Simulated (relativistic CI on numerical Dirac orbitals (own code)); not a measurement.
## U LXXXIII: computed level list

Method of calculation: Dirac-Coulomb-Breit CI, KLI orbitals optimised for each configuration, model QED, unscaled Slater integrals (own radial code, finite nucleus).

Configuration list (outside the closed core 1s2): 2s2.2p6, 2s2.2p5.3s, 2s2.2p5.3p, 2s2.2p5.3d, 2s.2p6.3s, 2s.2p6.3p, 2s.2p6.3d, 2s2.2p5.4s, 2s2.2p5.4p, 2s2.2p5.4d, 2s2.2p5.4f, 2s2.2p4.3s2, 2s2.2p4.3s.3p, 2s2.2p5.5s, 2s2.2p4.3s.3d, 2s2.2p5.5p, 2s2.2p4.3p2, 2s2.2p5.5d, 2s2.2p5.5f, 2s2.2p5.5g, 2s.2p6.4s, 2s2.2p4.3p.3d, 2s.2p6.4p, 2s.2p5.3s2, 2s2.2p4.3d2, 2s.2p6.4d, 2s.2p6.4f, 2s.2p5.3s.3p, 2s.2p5.3s.3d, 2s.2p5.3p2, 2s.2p6.5s, 2s.2p5.3p.3d, 2s.2p6.5p, 2s.2p6.5d, 2s.2p6.5f, 2s.2p6.5g. Levels of other configurations are missing.

```
No.  Configuration  Term  J  E (10³ cm⁻¹)    %  Next component (%)  Landé g
  1        2s2.2p6    1S  0             0  100                             
  2     2s2.2p5.3s   3P°  2        103675  100                        1.451
  3     2s2.2p5.3s   1P°  1        103771   66              34 3P°    1.106
  4     2s2.2p5.3p    3P  1        105407   50               31 3S    1.447
  5     2s2.2p5.3p    3D  2        105409   50               33 1D    1.116
  6     2s2.2p5.3p    3D  3        114211  100                        1.294
  7     2s2.2p5.3p    1P  1        114220   56               37 3S    1.288
  8     2s2.2p5.3p    3P  2        114359   67               33 1D    1.294
  9     2s2.2p5.3p    1S  0        114994   65               35 3P         
 10     2s2.2p5.3d   3P°  0        115912  100                             
 11     2s2.2p5.3d   3F°  3        115990   54              40 1F°    1.027
 12     2s2.2p5.3d   3P°  1        116013   60              36 3D°    1.081
 13     2s2.2p5.3d   3D°  2        116096   54              19 1D°    1.032
 14     2s2.2p5.3d   3F°  4        117861  100                        1.216
 15     2s2.2p5.3d   1D°  2        117948   48              42 3P°    1.182
 16     2s2.2p5.3d   3D°  3        118051   71              27 1F°    1.207
 17     2s2.2p5.3d   1P°  1        118340   62              24 3P°    1.052
 18     2s2.2p5.3s   3P°  0        135201  100                             
 19     2s2.2p5.3s   3P°  1        135227   66              34 1P°    1.275
 20     2s2.2p5.3p    3D  1        136849   74               22 1P    0.609
 21     2s2.2p5.3p    3P  0        137436   64               35 1S         
 22      2s.2p6.3s    3S  1        140780  100                        1.942
 23      2s.2p6.3s    1S  0        141206  100                             
 24      2s.2p6.3p   3P°  1        142532   67              33 1P°    1.277
 25      2s.2p6.3p   3P°  0        142548  100                             
 26     2s2.2p5.3p    3D  2        145782   50               33 1D    1.129
 27     2s2.2p5.3p    3P  1        145793   50               29 3S    1.491
 28     2s2.2p5.3d   3F°  2        147532   75              20 1D°    0.728
 29     2s2.2p5.3d   3D°  1        147749   50              34 1P°    0.825
 30     2s2.2p5.3d   3P°  2        149476   46              34 3D°    1.284
 31     2s2.2p5.3d   3F°  3        149507   44              33 1F°    1.080
 32     2s2.2p5.4s   3P°  2        149578   96    2 2s2.2p5.3d 3P°    1.448
 33     2s2.2p5.4s   1P°  1        149613   67              33 3P°    1.101
 34     2s2.2p5.4p    3D  2        150284   50               33 1D    1.120
 35     2s2.2p5.4p    3P  1        150287   50               30 3S    1.442
 36      2s.2p6.3p   3P°  2        151393   99                        1.462
 37      2s.2p6.3p   1P°  1        151456   67              33 3P°    1.156
 38      2s.2p6.3d    3D  1        153119   99     1 2s2.2p5.4f 3D    0.491
 39      2s.2p6.3d    3D  2        153168   65               35 1D    1.070
 40     2s2.2p5.4p    3D  3        153897  100                        1.299
 41     2s2.2p5.4p    1P  1        153907   56               36 3S    1.292
 42     2s2.2p5.4p    3P  2        153957   67               33 1D    1.299
 43     2s2.2p5.4p    1S  0        154170   66               34 3P         
 44     2s2.2p5.4d   3P°  0        154548  100                             
 45     2s2.2p5.4d   3F°  3        154574   53              40 1F°    1.032
 46     2s2.2p5.4d   3P°  1        154584   59              37 3D°    1.077
 47     2s2.2p5.4d   3D°  2        154613   54              19 1D°    1.037
 48      2s.2p6.3d    3D  3        155017   98     1 2s2.2p5.4f 3D    1.300
 49      2s.2p6.3d    1D  2        155156   64               33 3D    1.048
 50     2s2.2p5.4d   3F°  4        155385  100                        1.222
 51     2s2.2p5.4d   1D°  2        155417   47              42 3P°    1.191
 52     2s2.2p5.4d   3D°  3        155455   71              27 1F°    1.214
 53     2s2.2p5.4d   1P°  1        155559   62              24 3P°    1.077
 54     2s2.2p5.4f    3G  4        155739   53               44 1G    1.006
 55     2s2.2p5.4f    3D  1        155756   99      1 2s.2p6.3d 3D    0.520
 56     2s2.2p5.4f    3F  2        155776   50               40 3D    0.884
 57     2s2.2p5.4f    3F  3        155779   49               24 1F    0.970
 58     2s2.2p5.4f    3G  5        156109  100                        1.175
 59     2s2.2p5.4f    3F  4        156148   72               23 1G    1.162
 60     2s2.2p5.4f    1F  3        156154   42               40 3D    1.134
 61     2s2.2p5.4f    1D  2        156154   56               36 3D    1.055
 62     2s2.2p5.5s   3P°  2        169907  100                        1.456
 63     2s2.2p5.5s   1P°  1        169922   67              33 3P°    1.099
 64     2s2.2p5.5p    3D  2        170258   50               33 1D    1.122
 65     2s2.2p5.5p    3P  1        170259   50               30 3S    1.440
 66     2s2.2p5.5p    3D  3        172074  100                        1.302
 67     2s2.2p5.5p    1P  1        172076   56               36 3S    1.295
 68     2s2.2p5.5p    3P  2        172101   67               33 1D    1.302
 69     2s2.2p5.5p    1S  0        172196   66               34 3P         
 70     2s2.2p5.5d   3P°  0        172391  100
```

Energies count from the lowest computed level; ° marks odd parity.

The mean weight of the leading LS term, summed over parents, in these 70 levels is 71 %, and that of the leading jj configuration (from the same eigenvectors) 100 %, so the LS labels are nominal.

At this charge energies of transitions that change n are usually good to better than 1 %, and those within a shell (Δn = 0) to a few per cent.

LS names give the leading component of a level, which can be under half, so a name can repeat, a term be missing and a line seem to break the LS rules.

The calculation behind this took 3.7 s of wall time on one thread (processor not recorded).
